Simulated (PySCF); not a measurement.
Gas-phase reaction: C4H8 (trans-2-butene) + 2 CH2FCF3 ⇌ 2 C2H5F + 2 C2HF3

Computed with PySCF and rigid-rotor harmonic-oscillator thermochemistry at 1 bar. † marks an energy on the PBE0/def2-TZVP geometry and frequencies; other levels use their own. MP2 freezes the core. 6-31G* has spherical d functions here. All species are closed-shell singlets. B3LYP is the form with VWN-RPA correlation. MP2 isn't extrapolated to the basis-set limit.

MP2/def2-SVP† gives ΔH°(298 K) = 331 kJ.

Problem. What do ωB97X-V/def2-TZVP†, HF/6-31G*, B3LYP/6-31G* give?

Solution. ωB97X-V/def2-TZVP†: 292 kJ; HF/6-31G*: 329 kJ; B3LYP/6-31G*: 281 kJ. For scale, ΔH°(298 K) is 331 kJ at this level, 287 kJ at ωB97M-V/def2-TZVP†, and runs from 159 to 331 kJ over the 19 levels computed.
